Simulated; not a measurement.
Consider the ligand exchange at the Si–Se bond: `ClC[SiH2][SeH]` + PH₃ → `P[SiH2]CCl` + H₂Se.

Calculated with an electronic-structure code (gas phase, PBE0-D4/def2-TZVP geometries, no zero-point term in ΔE). CCSD(T)/CBS is the MP2 limit (def2-TZVPP, def2-QZVPP) plus CCSD(T) − MP2 in def2-TZVPP, frozen cores. This one scheme is used for every species. DFT in def2-TZVPP. For Se outer-core shells are correlated without core-valence functions, which leaves a few kJ/mol of doubt a bond. Scalar relativity is left out up to krypton. Each species was taken in one conformer, which may not be the lowest.

| level | ΔE (eV) |
| --- | --- |
| B2PLYP | 0.47 |
| HF/def2-TZVPP | 0.55 |
| SCS-MP2/def2-TZVPP | 0.50 |
| MP2/CBS(def2) | 0.50 |

(1) What does CCSD(T)/CBS give? (An estimate is asked.)

Largest T1 diagnostic among the species: 0.013.

Results:

(1) The calculation gave: +0.46 eV. The listed levels differ from it by 0.01, 0.09, 0.04, 0.04 eV.

In def2-TZVPP, CCSD(T) changes the Hartree–Fock value by −0.10 eV (the triples alone add −0.01 eV) and MP2 changes it by −0.06 eV.

CCSD(T)/CBS has its own doubt, a few kJ/mol and more with outer-core shells, so smaller differences from it don't rank the levels.

Wall-clock times of runs on species here (3 to 10 atoms): PBE0-D4/def2-TZVPP single point (4 runs), 0.56 to 5 s each; CCSD(T)/def2-TZVPP single point (4 runs), 1 s to 7 min each. They ran on 2 to 4 threads of AMD EPYC 7R13 or Arm Neoverse V1 (where recorded). Some hosts were shared, and the program was a development build.
